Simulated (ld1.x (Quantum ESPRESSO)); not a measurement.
## Building the ultrasoft potential for samarium (Sm) (PBEsol, scalar-relativistic).

Input for ld1.x (Quantum ESPRESSO) 7.5:

```
&input
   title='Sm', zed=62., rel=1, dft='PBESOL', iswitch=3,
   config='[Xe] 4f5 5d1 6s0.5 6p0',
   nld=3, rlderiv=3.05, eminld=-6.0, emaxld=5.0, deld=0.02
 /
 &inputp
   pseudotype=3, tm=.true., lloc=-1, rcloc=2.30,
   nlcc=.true., rcore=1.30,
   which_augfun='PSQ', rmatch_augfun=1.35,
   file_pseudopw='Sm.UPF', file_wfcaegen='ae.wfc', file_wfcncgen='nc.wfc', file_beta='beta', file_chi='chi', file_wfcusgen='us.wfc'
 /
6
5S  1  0   2.00   0.00  1.75  1.95  0.0
6S  2  0   0.50   0.00  1.75  1.95  0.0
5P  2  1   6.00   0.00  2.65  2.80  0.0
6P  3  1   0.00   0.00  2.65  2.80  0.0
5D  3  2   1.00   0.00  1.70  2.30  0.0
5D  3  2   0.00   3.50  1.70  2.30  0.0
 &test
   configts(1)='5s2 5p6 5d1 6s0.5 6p0'
 /
```

Command:

```bash
ld1.x < Sm.in > Sm.out
```

Resulting log (shortened: banner, matrices, multipoles, cross overlaps and the repeated all-electron block are left out):

```
[... start of the log left out ...]
     s(4F/4F) =  1.000000  <r> =   0.9204  <r2> =    1.1085  r(max) =   0.6052
     s(5D/5D) =  1.000000  <r> =   2.4871  <r2> =    7.2606  r(max) =   1.9598
     s(6S/6S) =  1.000000  <r> =   3.6043  <r2> =   14.5499  r(max) =   3.2312
     s(6P/6P) =  1.000000  <r> =   4.4863  <r2> =   22.5593  r(max) =   3.9963

     ------------------------ End of All-electron run ------------------------

     --------------------- Generating US pseudopotential ---------------------

      Generating local potential from pseudized AE potential:
      Matching radius rcloc =   2.3000

      Local pseudo, rcloc= 2.277 Estimated cut-off energy=     4.60 Ry

      Computing core charge for nlcc:

       r > 1.31 : true rho core
       r < 1.31 : rho core = a sin(br)/r    a=   5.46  b=   2.05

      Integrated core pseudo-charge :   4.81
      Wfc-us  5S rcutus= 1.960  Estimated cut-off energy=    13.89 Ry
      Wfc-us  6S rcutus= 1.960  Estimated cut-off energy=    26.79 Ry
      Wfc-us  5P rcutus= 2.781  Estimated cut-off energy=    11.26 Ry
      Wfc-us  6P rcutus= 2.781  Estimated cut-off energy=    21.17 Ry
      Wfc-us  5D rcutus= 2.277  Estimated cut-off energy=    21.77 Ry
      Wfc-us  5D rcutus= 2.277  Estimated cut-off energy=    40.82 Ry

     Q pseudized with Bessel functions
     Expected ecutrho=     205.9751 due to l1=  2   l2=  2

 %%%%%%%%%%%%%%%%%%%%%%%%%%%%%%%%%%%%%%%%%%%%%%%%%%%%%%%%%%%%%%%%%%%%%%%%%%%%%%
     Error in routine chargeps (1):
     negative rho
 %%%%%%%%%%%%%%%%%%%%%%%%%%%%%%%%%%%%%%%%%%%%%%%%%%%%%%%%%%%%%%%%%%%%%%%%%%%%%%

     stopping ...
```

The run stopped because the spherical valence density built from the smooth waves and the augmentation charge turned negative at some radius.

The run took about 0.2 s on one core of a shared server CPU.
